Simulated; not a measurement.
Valence configurations of Md II (all share [Rn]). Method: scalar-relativistic Kohn-Sham, LDA (Slater exchange, Perdew-Wang correlation), spin-polarised, spherical densities, finite nucleus; open shells are filled with parallel spins first (spin-orbit coupling, left out, can overturn this in heavy ions); Fermi nuclear charge, rms radius 5.89 fm (estimated from 0.836 A^(1/3) + 0.57 fm); computed with a radial shooting solver on a logarithmic mesh with Libxc functionals. Energies are relative to 5f13 7s1; eigenvalues in eV for spin up.

valence           E (eV)  moment (Bohr magnetons)    e(5f)   e(6d)   e(7p)    e(7s)
5f13.5 7s0.5      -0.577                        1   -9.932       -       -   -9.360
5f14              -0.392                        0   -7.231       -       -        -
5f13 7s1           0.000                        2  -12.838       -       -  -10.288
5f12.5 7s1.5       1.852                        2  -15.955       -       -  -10.917
5f13 7s0.5 7p0.5   2.389                        2  -13.765       -  -6.038  -10.829
5f12 7s2           4.688                        2  -19.203       -       -  -11.513
5f13 7p1           4.795                        2  -14.665       -  -6.469        -
5f12 6d1 7s1       6.983                        4  -17.871  -8.275       -  -11.394
5f12 6d2          10.168                        4  -16.741  -7.604       -        -
5f11 6d2 7s1      16.785                        6  -22.903  -9.686       -  -12.235

NIST lists [Rn] 5f13 7s1 as the ground configuration; this level of theory puts 5f13.5 7s0.5 lower, by 0.577 eV. The energies are those of spherical high-spin densities, not of single terms.

Cost: 10 timed runs behind this needed 0.44 to 0.47 s of wall time each (median 0.46 s), on one thread of Arm Neoverse N1. The hosts were shared with other jobs.
